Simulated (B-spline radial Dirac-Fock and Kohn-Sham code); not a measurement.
Binding energies of Pa in different valence configurations

These are calculated numbers from a radial B-spline solver; the model is Dirac-Fock ΔSCF + Breit + QED. The model has no electron correlation.

Reference: the tabulated ground configuration [Rn] 5f2 6d1 7s2, with 3d3/2 3615.2 eV, 4s 1396.7 eV, 4f5/2 372.5 eV, 4f7/2 362.6 eV, 5p3/2 203.1 eV, 5d5/2 98.05 eV, Kα1 95863.1 eV, Kβ1 108412.9 eV, Lα1 13287.3 eV, Lβ2 16018.8 eV.

Shifts from the reference in eV. A negative average energy means that the model, which has no correlation or term splitting, puts that configuration lower.

```csv
configuration,average energy,3d3/2,4s,4f5/2,4f7/2,5p3/2,5d5/2,Kα1,Kβ1,Lα1,Lβ2
[Rn] 6d3 7s2,+1.71,+11.26,+11.29,+11.07,+11.07,+10.11,+8.87,-0.75,-1.66,-0.82,-0.70
[Rn] 5f1 6d2 7s2,-0.44,+5.43,+5.45,+5.35,+5.35,+4.94,+4.35,-0.36,-0.79,-0.39,-0.35
[Rn] 5f4 6d1,+10.99,-9.91,-10.04,-9.85,-9.86,-9.46,-8.62,+0.66,+1.29,+0.56,+0.54
[Rn] 5f3 7s2,+2.76,-4.89,-4.93,-4.85,-4.85,-4.56,-4.06,+0.31,+0.69,+0.33,+0.32
[Rn] 5f3 6d1 7s1,+4.49,-6.04,-6.10,-5.99,-5.99,-5.71,-5.22,+0.37,+0.72,+0.31,+0.29
[Rn] 5f2 6d2 7s1,+1.52,-1.41,-1.43,-1.39,-1.39,-1.38,-1.38,+0.06,+0.05,-0.02,-0.04
[Rn] 5f2 7s2 7p1,+0.95,+2.78,+2.78,+2.76,+2.76,+2.74,+2.72,-0.08,-0.07,+0.02,+0.05
[Rn] 5f2 6d3,+3.62,-2.54,-2.56,-2.51,-2.51,-2.50,-2.50,+0.14,+0.11,-0.03,-0.07
```
